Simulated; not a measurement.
Consider the redistribution: `B[SiH2][SiH](C)F` + `C[SiH](N)CN` → `C[SiH](F)CN` + `B[SiH2][SiH](C)N`.

Calculated with an electronic-structure code (gas phase, PBE0-D4/def2-TZVP geometries, no zero-point term in ΔE). CCSD(T)/CBS adds triple-zeta CCSD(T) − MP2 to the extrapolated MP2 energy (def2 sets, frozen cores). Functionals use def2-TZVPP. B3LYP here is the variant with VWN-RPA as its local correlation; programs differ in this. One conformer a species, not always the lowest.

`B[SiH2][SiH](C)F`:

Cartesian coordinates in Å:
```
B -2.116 1.752 -0.193
Si -1.185 0.251 0.722
Si 0.696 -0.193 -0.635
C 1.889 -1.373 0.166
F 1.461 1.195 -0.922
H -2.863 1.538 -1.102
H -1.878 2.889 0.084
H -0.699 0.549 2.099
H -1.957 -1.025 0.751
H 0.255 -0.719 -1.956
H 2.756 -1.537 -0.479
H 1.403 -2.337 0.339
H 2.238 -0.989 1.127
```

`C[SiH](N)CN`:

Z-matrix (Å, degrees):
```
C
Si 1 1.863
H 1 1.093 2 111.7
H 1 1.093 2 110.4 3 -119.8
H 1 1.092 2 110.1 3 121.0
N 2 1.732 1 107.5 3 -58.7
C 2 1.879 1 112.2 3 -175.7
H 2 1.498 1 109.7 3 65.4
H 6 1.008 2 119.6 1 172.0
H 6 1.008 2 118.7 1 32.5
N 7 1.458 2 109.7 1 59.8
H 7 1.104 2 109.0 1 -173.8
H 7 1.097 2 107.7 1 -59.4
H 11 1.013 7 110.1 2 52.5
H 11 1.012 7 111.7 2 172.1
```

`C[SiH](F)CN`:

Z-matrix (Å, degrees):
```
C
Si 1 1.852
H 1 1.093 2 110.9
H 1 1.093 2 109.2 3 -119.2
H 1 1.092 2 111.6 3 120.9
F 2 1.609 1 109.2 3 -56.3
C 2 1.874 1 112.2 3 64.2
H 2 1.490 1 111.0 3 -173.9
N 7 1.463 2 107.2 1 69.6
H 7 1.100 2 111.4 1 -163.5
H 7 1.095 2 107.6 1 -47.2
H 9 1.012 7 110.7 2 68.5
H 9 1.012 7 111.5 2 -172.5
```

`B[SiH2][SiH](C)N`:

Cartesian coordinates in Å:
```
B -1.512 -1.726 -0.652
Si -1.231 -0.755 1.048
Si 0.473 0.809 0.475
C 1.934 -0.096 -0.257
N -0.039 2.052 -0.608
H -2.216 -1.277 -1.510
H -0.878 -2.705 -0.919
H -0.737 -1.600 2.174
H -2.405 0.036 1.518
H 0.853 1.503 1.739
H 2.266 -0.897 0.408
H 1.673 -0.549 -1.217
H 2.768 0.592 -0.420
H -0.601 2.805 -0.243
H -0.350 1.807 -1.536
```

(1) Is it downhill or uphill in electronic energy at CCSD(T)/CBS, and by how much? (Best estimate.)

(2) What do these levels give: PBE-D4, PBE0-D4, B3LYP-D4, ωB97X-V, ωB97M-V, PBE, r2SCAN, CCSD/def2-TZVPP, CCSD(T)/def2-TZVPP, MP2/def2-QZVPP, SCS-MP2/def2-QZVPP, HF/CBS(def2)? (Best estimate.)

Largest T1 diagnostic among the species: 0.014.

## Answers

(1) The program gave: Downhill: ΔE = -0.03 eV.

(2) Computed: PBE-D4 -0.06, PBE0-D4 -0.04, B3LYP-D4 -0.03, ωB97X-V -0.02, ωB97M-V -0.03, PBE -0.06, r2SCAN -0.05, CCSD/def2-TZVPP -0.02, CCSD(T)/def2-TZVPP -0.03, MP2/def2-QZVPP -0.03, SCS-MP2/def2-QZVPP -0.02, HF/CBS(def2) 0.00 eV.

Wall times of runs on species here (13 to 15 atoms): PBE-D4/def2-TZVPP single point (4 runs), 1.4 to 3.6 s each; B3LYP-D4/def2-TZVPP single point (4 runs), 2.6 to 7.5 s each; wB97X-V/def2-TZVPP single point (4 runs), 3.9 to 11 s each; wB97M-V/def2-TZVPP single point (4 runs), 5.5 to 17 s each; PBE0-D4/def2-TZVP relaxation (4 runs), 22 s to 1.9 min each; CCSD(T)/def2-TZVPP single point (4 runs), 2.8 to 16 min each. They ran on 4 threads of various AMD EPYC and Arm Neoverse processors. The hosts were shared, and the program was a development build.
